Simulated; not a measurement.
`C#CCC(C)=O` + `OBCl` → `CC(=O)OBCl` + `C#CC` at 600 K and 1 bar (substitution at a C–C bond).

Gas-phase electronic energies from the program, PBE0-D4/def2-TZVP geometries. CCSD(T)/CBS adds triple-zeta CCSD(T) − MP2 to the extrapolated MP2 energy (def2 sets, frozen cores). This one scheme is used for every species. Each species was taken in one conformer, which may not be the lowest.

```csv
species,CCSD(T)/CBS energy (Eh),H − E (kJ/mol),S (J/(mol·K))
`C#CCC(C)=O`,-268.97434,308.9,439.8
`OBCl`,-561.03999,107.2,308.7
`CC(=O)OBCl`,-713.52185,232.8,440.6
`C#CC`,-116.49627,182.1,298.5
```

H − E and S are ideal-gas, rigid-rotor, harmonic terms from PBE0-D4/def2-TZVP, for one conformer and one mirror image of each species. 1 Eh = 2625.50 kJ/mol, R = 8.31446 J/(mol·K).

Problem. By hand: ΔE, ΔH, ΔS and ΔG.

Solution. ΔE = (-713.52185) + (-116.49627) − (-268.97434) − (-561.03999) = -0.00379 Eh = -10.0 kJ/mol. Δ(H − E) = 232.8 + 182.1 − 308.9 − 107.2 = -1.2, so ΔH = -11.2 kJ/mol. ΔS = 440.6 + 298.5 − 439.8 − 308.7 = -9.4 J/(mol·K). ΔG = -11.2 − 600 × (-9.4)/1000 = -5.6 kJ/mol.

Problem. By hand: the equilibrium constant, and the temperature at which ΔG would vanish if ΔH and ΔS stayed fixed.

Solution. log₁₀ K = −ΔG/(RT ln 10) = 0.5. ΔG = 0 at ΔH/ΔS = 1191 K, though so small a ΔS makes that figure unsure.

TΔS isn't small against ΔH here. The sign of ΔG lies within the doubt. A doubt of 5 kJ/mol in ΔE shifts log₁₀ K by 0.4 here. Other conformers and mirror images would add mixing entropy, several J/(mol·K) or more a flexible species. Modes under 60 cm⁻¹, often nearly free rotors, make the harmonic entropy too high. These are equilibria of isolated gas molecules and say nothing of rates. Largest T1 diagnostic: 0.014 (customary marks: 0.02 for closed shells, 0.045 for open ones).

Wall times of runs on species here (5 to 12 atoms): PBE0-D4/def2-TZVP relaxation (4 runs), 4.9 to 29 s each; PBE0-D4/def2-TZVP vibrational analysis (4 runs), 21 s to 2.2 min each. They ran on 2 to 4 threads of various Arm Neoverse and Intel Xeon processors (where recorded). Some hosts were shared, and the program was a development build.
